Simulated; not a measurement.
Values are calculated unless marked as measured or tabulated.
Ts, 117 electrons, occupied as [Rn] 5f14 6d10 7s2 7p3 6f2 (a chosen configuration; the ground configuration is not known). Level of theory: scalar-relativistic Kohn-Sham, TASK exchange with Perdew-Wang LDA correlation, spin-polarised, spherical densities, finite nucleus; open shells are filled with parallel spins first (spin-orbit coupling, left out, can overturn this in heavy ions); meta-GGA in the generalised Kohn-Sham scheme; Fermi nuclear charge, rms radius 6.13 fm (estimated from 0.836 A^(1/3) + 0.57 fm) (a radial shooting solver on a logarithmic mesh with Libxc functionals).

Radial electron density D(r) = 4 pi r^2 rho(r):

r (bohr)  D(r) (e/bohr)  spin D(r)
0.002621          170.6  -0.000739
0.003125          181.7  -0.000359
0.003757          189.4   0.000315
0.004516          192.0    0.00139
0.005385          189.1    0.00292
0.006472          181.0    0.00522
0.007718          170.4    0.00825
0.009277          160.1     0.0124
0.01115           155.5     0.0173
0.0133            161.0     0.0224
0.01598           179.4     0.0271
0.01906           206.0     0.0293
0.02291           234.0     0.0272
0.02754           249.1     0.0189
0.03284           243.3    0.00630
0.03947           220.2   -0.00611
0.04707           199.5   -0.00826
0.05657           200.6    0.00655
0.06746           225.1     0.0309
0.08109           248.7     0.0441
0.09747           238.2     0.0263
0.1162            200.1  -0.000716
0.1397            173.2    0.00974
0.1666            183.1     0.0582
0.2002            197.5     0.0696
0.2407            170.0     0.0111
0.287             117.5    0.00606
0.345             85.10      0.113
0.4114            84.93      0.142
0.4945            84.56    0.00330
0.5897            68.40   -0.00372
0.7088            47.68      0.266
0.852             34.30      0.381
1.016             26.39     0.0738
1.221             19.15     -0.189
1.456             12.93      0.191
1.75              8.026       1.10
2.104             4.788       1.77
2.509             2.784       1.73
3.016             1.414       1.16
3.596            0.6102      0.562
4.322            0.2000      0.194
5.195           0.08389     0.0835
6.195           0.09115     0.0911
7.447            0.1259      0.126
8.88             0.1615      0.162
10.67            0.1838      0.184
12.73            0.1746      0.175
15.3             0.1197      0.120
18.39           0.04453     0.0445
21.93           0.01240     0.0124
26.36          0.002718    0.00272
31.43         0.0005025   0.000503

D(r) has 6 maxima, at r = 0.00448, 0.0287, 0.0851, 0.199, 0.453, 11.2 bohr, and minima at 0.0112, 0.0514, 0.144, 0.371, 5.45 bohr, inside which lie 1.76, 10.41, 30.25, 62.69, 115.15 electrons.

Timing: the run behind this took 0.46 s (wall time) on one thread (processor not recorded).
